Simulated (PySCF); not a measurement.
Ranking problems on computed properties.

All species are isolated and taken at one optimised geometry, non-relativistic unless stated. Electronic properties by PySCF.

Dipoles, sizes and rotational constants follow the conformer. The torsions of the flexible species, by atom-mapped SMILES:
- `[O:1]=[C:2]([OH:3])[c:4]1[cH:5][c:6](=[O:7])[cH:8][cH:9][o:10]1`: O1–C2–C4–C5 0°, H–O3–C2–O1 0°
- `[CH3:1][C:2](=[O:3])[c:4]1[cH:5][cH:6][cH:7][cH:8][n:9]1`: C1–C2–C4–C5 180°
- `[H]/[P:3]=[C:2](\[CH3:1])[C:4]([CH3:5])([CH3:6])[CH3:7]`: C1–C2–C4–C5 -76°
- `[N:1]#[C:2][CH2:3][C@@H:4]1[CH:5]=[CH:6][C:7](=[O:8])[CH2:9]1`: C2–C3–C4–C5 -64°
- `[CH3:1][C:2](=[O:3])[c:4]1[cH:5][cH:6][cH:7][n:8][cH:9]1`: C1–C2–C4–C5 180°
- `[CH2:1]=[CH:2]/[CH:3]=[CH:4]\[c:5]1[cH:6][cH:7][o:8][n:9]1`: C1–C2–C3–C4 180°, C3–C4–C5–C6 180°
- `[CH3:1][C:2](=[O:3])[O:4][c:5]1[cH:6][c:7](=[O:8])[c:9]1=[O:10]`: C1–C2–O4–C5 166°, C2–O4–C5–C6 156°
- `[H][P:3]([CH:2]=[CH2:1])([CH3:4])([CH3:5])[CH:6]=[CH2:7]`: C1–C2–P3–C4 -125°
- `[CH:1]#[C:2][C@@H:3]1[CH:4]=[CH:5][C@@H:6]1[NH:7][CH:8]=[O:9]`: C5–C6–N7–C8 135°, C6–N7–C8–O9 -4°

(1) Rank by dipole moment, lowest first (CAM-B3LYP/def2-SVPD at GFN2-xTB geometries).
A. `CC(=O)c1cccnc1`
B. `O=C(O)c1cc(=O)cco1`
C. `C=C/C=C\c1ccon1`
D. `N#CC[C@@H]1C=CC(=O)C1`
E. `[H]/P=C(\C)C(C)(C)C`
F. `CC(=O)OC1=CC(=O)C1=O`
G. `c1cccnc1C(=O)C`

(2) By how much do the two ends of that ranking differ?

(3) Rank by lowest triplet excitation (Tamm–Dancoff), lowest first (TDA CAM-B3LYP/def2-SVPD at GFN2-xTB geometries).
A. `c1(C(=O)O)cc(cco1)=O`
B. `CN1N=NC=C1C#N`
C. `[H]/P=C(\C)C(C)(C)C`
D. `C=C[PH](C)(C)C=C`

(4) Rank by HOMO–LUMO gap, highest first (CAM-B3LYP/def2-SVPD at GFN2-xTB geometries).
A. `C=C[PH](C)(C)C=C`
B. `CC(=O)c1cccnc1`
C. `N#CC[C@@H]1C=CC(=O)C1`
D. `C#C[C@@H]1C=C[C@@H]1NC=O`
E. `c1(=O)c(OC(C)=O)cc1=O`
F. `[H]/P=C(\C)C(C)(C)C`
G. `C=C/C=C\c1ccon1`
H. `Cn1nncc1C#N`

(5) Rank by lowest singlet excitation, lowest first (TDDFT CAM-B3LYP/def2-SVPD at GFN2-xTB geometries).
A. `c1(=O)c(OC(=O)C)cc1=O`
B. `n1(C)nncc1C#N`
C. `CC(=O)C1=CC=CC=N1`
D. `C#C[C@@H]1C=C[C@@H]1NC=O`

(6) Rank by HOMO energy, highest first (CAM-B3LYP/def2-SVPD at GFN2-xTB geometries).
A. `O=C(O)c1cc(=O)cco1`
B. `CC(=O)OC1=CC(=O)C1=O`
C. `C=C/C=C\c1ccon1`
D. `Cn1nncc1C#N`

(7) Give the two extremes of that set in hartree.

(8) Rank by smallest rotational constant, highest first (GFN2-xTB).
A. `[H]/P=C(\C)C(C)(C)C`
B. `Cn1nncc1C#N`
C. `O=C1C=COC(C(=O)O)=C1`
D. `c1ncc(C(=O)C)cc1`
E. `N#CC[C@@H]1C=CC(=O)C1`

## Answers

(1) A (1.04 D), D (1.35 D), E (1.76 D), C (2.52 D), G (3.41 D), B (4.98 D), F (6.82 D).

(2) By 5.78 D, between `CC(=O)Oc1cc(=O)c1=O` and `CC(=O)c1cccnc1`.

(3) C (2.73 eV), A (3.31 eV), B (4.03 eV), D (4.54 eV).

(4) D (9.57 eV), H (8.88 eV), A (8.76 eV), C (8.30 eV), B (8.04 eV), F (7.91 eV), E (7.55 eV), G (7.17 eV).

(5) A (3.52 eV), C (3.74 eV), B (5.26 eV), D (5.77 eV).

(6) C (-7.81 eV), B (-8.77 eV), A (-9.04 eV), D (-9.55 eV).

(7) `Cn1nncc1C#N`: -0.351 Eh; `C=C/C=C\c1ccon1`: -0.287 Eh.

(8) A (1.401 GHz), B (1.339 GHz), D (0.946 GHz), E (0.801 GHz), C (0.729 GHz).

Cost: 10 timed runs behind this (TDDFT CAM-B3LYP/def2-SVPD; inputs of 12 to 20 atoms) took 50 s to 4.6 min of wall time each (median 75 s), on one thread of various Arm Neoverse and Intel Xeon processors (where recorded). Some hosts were shared, so the times are rough.
